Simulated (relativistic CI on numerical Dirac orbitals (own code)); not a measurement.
# Calculated levels, Fm XLIII

Method of calculation: Dirac-Coulomb-Breit CI, orbitals from a KLI potential per configuration, QED by a radiative potential, unscaled Slater integrals (own radial code, finite nucleus).

Configurations in the expansion (outside the closed core [Ar] 3d10): 4s²4p⁶4d¹⁰4f¹², 4s²4p⁶4d⁹4f¹³, 4s²4p⁶4d¹⁰4f¹¹5s, 4s²4p⁶4d⁸4f¹⁴, 4s²4p⁶4d¹⁰4f¹⁰5s², 4s²4p⁶4d¹⁰4f¹¹5p, 4s²4p⁵4d¹⁰4f¹³, 4s²4p⁶4d¹⁰4f¹⁰5s5p, 4s²4p⁶4d⁹4f¹²5s, 4s²4p⁴4d¹⁰4f¹⁴, 4s4p⁶4d¹⁰4f¹³, 4s²4p⁶4d⁸4f¹³5s, 4s²4p⁶4d¹⁰4f¹¹5f, 4s²4p⁶4d¹⁰4f¹¹6p, 4p⁶4d¹⁰4f¹⁴, 4s4p⁶4d⁹4f¹⁴. Levels of other configurations are missing.

The lowest level is 4s²4p⁶4d¹⁰4f¹² ³H6, with 94 % of that term; Hund's rules for 4s²4p⁶4d¹⁰4f¹² give ³H with J = 6, in agreement.

```csv
No.,Configuration,Term,J,E (cm⁻¹),%,Landé g,Lifetime (s)
1,4s²4p⁶4d¹⁰4f¹²,³H,6,0,94,1.150,
2,4s²4p⁶4d¹⁰4f¹²,³F,4,14069,60,1.136,1.49e+04
3,4s²4p⁶4d¹⁰4f¹²,¹D,2,67382,53,1.051,7.38e+00
4,4s²4p⁶4d¹⁰4f¹²,³H,5,152025,100,1.026,1.11e-05
5,4s²4p⁶4d¹⁰4f¹²,³P,0,153405,62,,2.14e-01
6,4s²4p⁶4d¹⁰4f¹²,¹G,4,169556,37,1.030,2.64e-05
7,4s²4p⁶4d¹⁰4f¹²,³F,3,174402,100,1.076,1.42e-05
8,4s²4p⁶4d¹⁰4f¹²,³P,2,222265,58,1.145,1.92e-05
9,4s²4p⁶4d¹⁰4f¹²,¹I,6,236340,94,1.003,4.24e-05
10,4s²4p⁶4d¹⁰4f¹²,³P,1,255147,100,1.494,2.00e-05
11,4s²4p⁶4d¹⁰4f¹²,³H,4,319072,69,0.863,7.70e-06
12,4s²4p⁶4d¹⁰4f¹²,¹D,2,366702,46,0.950,7.20e-06
13,4s²4p⁶4d¹⁰4f¹²,¹S,0,480875,62,,4.25e-06
14,4f¹¹(4I°)5s,⁵I°,8,2388691,81,1.218,
15,4f¹¹(4I°)5s,³I°,7,2408769,57,1.113,3.28e-07
16,4f¹¹(2G°)5s,³G°,5,2433364,45,1.237,1.59e-07
17,4f¹¹(4F°)5s,³F°,4,2444405,24,1.045,1.19e-07
18,4f¹¹(2H°)5s,³H°,6,2449061,50,1.210,1.77e-07
19,4f¹¹(2H°)5s,¹H°,5,2461500,27,1.056,9.22e-08
20,4f¹¹(2P°)5s,³P°,2,2463203,39,1.415,4.65e-08
21,4f¹¹(2D°)5s,³D°,1,2468769,40,0.919,2.90e-08
22,4f¹¹(2D°)5s,³D°,3,2510339,60,1.299,1.25e-07
23,4f¹¹(2D°)5s,³D°,2,2517369,34,1.015,2.54e-07
24,4f¹¹(2F°)5s,³F°,4,2534845,47,1.266,2.25e-07
25,4f¹¹(4I°)5s,⁵I°,7,2542474,71,1.153,9.29e-07
26,4f¹¹(2F°)5s,³F°,3,2544074,27,1.035,8.08e-08
27,4f¹¹(4I°)5s,⁵I°,6,2550463,52,1.037,2.16e-06
28,4f¹¹(4F°)5s,⁵F°,5,2581972,37,1.140,3.45e-07
29,4f¹¹(2H°)5s,³H°,4,2583314,32,0.980,2.78e-07
30,4f¹¹(4G°)5s,⁵G°,6,2590754,40,1.189,9.99e-07
```

Energies count from the lowest computed level; ° marks odd parity; lifetimes are radiative, by E1, M1, E2, M2 decay to levels of this space only; some are left blank where a channel outside the calculation adds to the decay or the decay crosses a small, uncertain gap. Percentages are summed over parent terms; the parents shown are those of the largest component, closed shells are left out there.

The mean weight of the leading LS term, summed over parents, in these 30 levels is 57 %, and that of the leading jj configuration (from the same eigenvectors) 97 %, so jj coupling describes them better and the LS labels are nominal.

At this charge energies of transitions that change n are usually good to better than 1 %, and those within a shell (Δn = 0) to a few per cent.

LS names give the leading component of a level, which can be under half, so a name can repeat, a term be missing and a line seem to break the LS rules.

Timing: the calculation behind this took 3.4 s (wall time) on one thread (processor not recorded).
